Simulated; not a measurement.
Cost and result for the atomization energy of `[CH3][AlH-]([CH3])[OH2+]` (13 atoms, 12 bonds).

```xyz
13

C     1.4463    0.5404    1.1667
Al   -0.2815   -0.0973    0.4878
C    -1.1739    0.9179   -0.9520
O     0.2207   -1.7419   -0.6253
H     1.3134    1.4054    1.8262
H     1.9708   -0.2220    1.7514
H     2.1172    0.8583    0.3617
H    -1.2203   -0.9403    1.4924
H    -1.5515    1.8742   -0.5730
H    -2.0388    0.3985   -1.3801
H    -0.4939    1.1690   -1.7752
H    -0.2190   -2.5118   -0.2471
H    -0.0895   -1.6505   -1.5333
```

The species carries charge 0 and has multiplicity 1. The geometry is a stationary point of PBE0-D4/def2-TZVP. It is one conformer, not always the lowest. Program: an electronic-structure code. Hardware: A = 2 threads of an AMD EPYC 7R13 on a shared host; B = 2 threads of an AMD EPYC 7R13 on a shared host and a share of an NVIDIA H100 80 GB. Times are those of one run each, without the atoms' runs, and a repeat can differ threefold. Electronic energies, without spin–orbit coupling; frozen cores. CCSD(T)/CBS extrapolates def2-TZVPP and def2-QZVPP, and its time is that of the two runs behind it. T1 = 0.009. HSE06 is the plane-wave form, built on full-range PBE exchange.

CCSD(T)/CBS is a level of theory with its own doubt, some kJ/mol a heavy atom from the limit and from the frozen cores, so smaller differences don't rank the functionals.

| level | functions | wall time |
| --- | --- | --- |
| revPBE-D4/def2-TZVPP [A] | 261 | 3.1 s |
| PBE-D4/def2-TZVPP (with forces) [A] | 261 | 4 s |
| PBE0-D4/def2-TZVPP [A] | 261 | 4.2 s |
| HSE06-D4/def2-TZVPP [A] | 261 | 4.5 s |
| CAM-B3LYP-D4/def2-TZVPP [A] | 261 | 5.5 s |
| CCSD(T)/def2-SVP [A] | 105 | 6 s |
| r2SCAN-D4/def2-TZVPP (with forces) [A] | 261 | 6 s |
| r2SCANh-D4/def2-TZVPP [A] | 261 | 6.5 s |
| B2PLYP/def2-TZVPP [A] | 261 | 8 s |
| ωB97M-V/def2-TZVPP (with forces) [A] | 261 | 15 s |
| CCSD(T)/def2-TZVPP [B] | 261 | 16 s |
| CCSD(T)/def2-QZVPP [B] | 511 | 66 s |
| CCSD(T)/CBS(def2) | – | 81 s |

Question: What atomization energy does each give, and how far from CCSD(T)/CBS? (Best estimate.)

Answer: The calculation gave: 
```tsv
level	atomization (kcal/mol)	difference from CCSD(T)/CBS	per bond
revPBE-D4/def2-TZVPP [A]	1056.7	-19.0	-1.6
PBE-D4/def2-TZVPP (with forces) [A]	1078.3	2.6	0.2
PBE0-D4/def2-TZVPP [A]	1067.1	-8.6	-0.7
HSE06-D4/def2-TZVPP [A]	1067.7	-8.0	-0.7
CAM-B3LYP-D4/def2-TZVPP [A]	1077.6	1.9	0.2
CCSD(T)/def2-SVP [A]	1023.3	-52.4	-4.4
r2SCAN-D4/def2-TZVPP (with forces) [A]	1074.9	-0.8	-0.1
r2SCANh-D4/def2-TZVPP [A]	1070.4	-5.3	-0.4
B2PLYP/def2-TZVPP [A]	1061.9	-13.8	-1.2
ωB97M-V/def2-TZVPP (with forces) [A]	1076.6	0.9	0.1
CCSD(T)/def2-TZVPP [B]	1052.6	-23.1	-1.9
CCSD(T)/def2-QZVPP [B]	1066.2	-9.5	-0.8
CCSD(T)/CBS(def2)	1075.7	0.0	0.0
```

From BLYP to BHLYP (50 % exact exchange), in def2-TZVPP and without D4, the atomization energy moves by −11.1 kcal/mol: exact exchange takes away binding that semilocal exchange gives to molecules. At CCSD(T), def2-SVP lies −52.4 kcal/mol from the extrapolated value and def2-TZVPP −23.1 kcal/mol: correlation converges slowly with the basis, and small sets miss more of it in the bonded molecule than in its fragments. In def2-TZVPP, CCSD(T) changes the Hartree–Fock value by +248.5 kcal/mol (the triples alone add +11.0 kcal/mol) and MP2 changes it by +253.6 kcal/mol; breaking electron pairs costs correlation energy, which Hartree–Fock lacks.
